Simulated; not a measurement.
Reaction (substitution at a C–Si bond): `NC[SiH2][SiH2]Cl` + `CBS` → `CBSCN` + `[SiH3][SiH2]Cl`

Program: an electronic-structure code. Geometries: PBE0-D4/def2-TZVP. ΔE: electronic, gas phase. CCSD(T)/CBS is the MP2 limit (def2-TZVPP, def2-QZVPP) plus CCSD(T) − MP2 in def2-TZVPP, frozen cores. DFT in def2-TZVPP. B3LYP here is the variant with VWN-RPA as its local correlation; programs differ in this. Each species was taken in one conformer, which may not be the lowest.

`NC[SiH2][SiH2]Cl`:

Cartesian coordinates in Å:
```
N 0.552 0.994 2.161
C -0.152 0.835 0.894
Si 0.293 -0.822 0.110
Si -0.622 -0.976 -2.039
Cl 0.012 0.663 -3.135
H 0.295 1.862 2.615
H 1.553 1.020 2.016
H -1.230 0.818 1.087
H 0.018 1.639 0.161
H 1.774 -0.934 -0.012
H -0.199 -1.959 0.935
H -0.185 -2.196 -2.765
H -2.108 -0.943 -2.027
```

`CBS`:

Z-matrix (Å, degrees):
```
C
B 1 1.558
H 1 1.096 2 109.5
H 1 1.096 2 109.6 3 115.0
H 1 1.092 2 115.2 3 -122.5
S 2 1.782 1 119.7 3 122.5
H 2 1.195 1 121.8 3 -57.5
H 6 1.343 2 98.9 1 -180.0
```

`CBSCN`:

Z-matrix (Å, degrees):
```
C
B 1 1.560
H 1 1.096 2 109.7
H 1 1.091 2 114.8 3 -122.3
H 1 1.096 2 109.7 3 115.2
S 2 1.769 1 121.3 3 122.2
H 2 1.202 1 121.1 3 -57.7
C 6 1.855 2 103.0 1 -178.4
N 8 1.425 6 116.9 2 73.8
H 8 1.089 6 106.6 2 -49.6
H 8 1.091 6 104.7 2 -164.3
H 9 1.012 8 111.1 6 -62.5
H 9 1.012 8 111.7 6 58.1
```

`[SiH3][SiH2]Cl`:

```xyz
8

Si   -0.432   -1.104   -0.217
Si    0.429    1.053    0.056
Cl    0.402    1.526    2.065
H    -0.420   -1.468   -1.660
H    -1.828   -1.151    0.289
H     0.403   -2.073    0.540
H     1.834    1.151   -0.414
H    -0.388    2.066   -0.658
```

```
             level  ΔE (kJ/mol)  difference from CCSD(T)/CBS
           PBE0-D4         14.3                         -2.3
           ωB97X-V         16.4                         -0.2
           ωB97M-V         18.0                          1.4
            B2PLYP         14.2                         -2.4
            r2SCAN         11.2                         -5.4
              PBE0         13.7                         -2.9
             B3LYP         13.2                         -3.4
     HF/def2-TZVPP         18.6                          2.0
SCS-MP2/def2-TZVPP         15.9                         -0.7
   CCSD/def2-TZVPP         19.1                          2.5
CCSD(T)/def2-TZVPP         16.6                          0.0
     HF/def2-QZVPP         18.6                          2.0
SCS-MP2/def2-QZVPP         15.9                         -0.7
      HF/CBS(def2)         18.7                          2.1
     MP2/CBS(def2)         16.0                         -0.6
    CCSD/CBS(def2)         19.0                          2.4
       CCSD(T)/CBS         16.6                            0
```

Largest T1 diagnostic among the species: 0.013.

From PBE to PBE0 (25 % exact exchange), in def2-TZVPP and without D4, ΔE moves by +4.1 kJ/mol.

CCSD(T)/CBS has its own doubt, a few kJ/mol and more with outer-core shells, so smaller differences from it don't rank the levels.

Wall-clock times of runs on species here (8 to 13 atoms): PBE0-D4/def2-TZVPP single point (4 runs), 2.2 to 3.6 s each; B97M-V/def2-TZVPP single point (3 runs), 6.5 to 7.5 s each; wB97M-V/def2-TZVPP single point (4 runs), 8.5 to 12 s each; MP2/def2-QZVPP single point (4 runs), 12 to 28 s each; PBE0-D4/def2-TZVP vibrational analysis (3 runs), 62 s to 2.4 min each; CCSD(T)/def2-TZVPP single point (4 runs), 23 s to 2.8 min each. They ran on 2 to 4 threads of Arm Neoverse V2 or Intel Xeon at 2.6 GHz (where recorded). Some hosts were shared, and the program was a development build.
